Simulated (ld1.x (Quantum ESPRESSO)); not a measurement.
# PBEsol RRKJ dataset for mercury, fully relativistic all-electron reference.

- Element: Hg (Z = 80)
- Generator: ld1.x (Quantum ESPRESSO) 7.5
- Type: norm-conserving RRKJ (Kleinman–Bylander form)
- Functional: PBEsol
- Relativity: fully relativistic
- Frozen core: [Kr] 4d10
- Valence charge: 34
- Reference configuration: 4f14 5s2 5p6 5d10 6s1.75 6p0.25
- Partial waves: 5p (bound): rc 0.95 bohr; 5d (bound): rc 1.70 bohr; 4f (bound): rc 0.70 bohr; 5s (bound): rc 1.25 bohr
- Local potential: the s channel
- Core correction: a·sin(br)/r model core inside 0.50 bohr

Open shells are filled in proportion to 2j + 1 (rel_dist='average').

Occupied shells without a wave of their own: 6p, 6s. They enter only through the test configuration that unscreens the potential, and ld1.x also counts them in the model core charge.

All-electron outer shells of the reference configuration (PBEsol, scalar-relativistic, ld1.x):

```
shell  level (eV)  outermost node (bohr)  outermost maximum (bohr)
   4p     -577.03                   0.22                      0.39
   4d     -349.21                   0.20                      0.40
   5s     -118.86                   0.47                      0.82
   4f      -96.57                      –                      0.37
   5p      -67.15                   0.51                      0.93
   5d      -10.48                   0.55                      1.17
   6s       -7.31                   1.08                      2.18
   6p       -1.31                   1.27                      3.22
```

Question: Does this generation succeed?

Answer: No. ld1.x (Quantum ESPRESSO) 7.5 stopped with "compute_phi: phi has nodes before r_c": the RRKJ expansion in Bessel functions gave a pseudo-wave with a node inside its radius. Before that it printed "This function has    1 nodes for 0 < r <    0.945".

Timing: the calculation behind this lasted 0.22 s of wall time on one thread (processor not recorded).
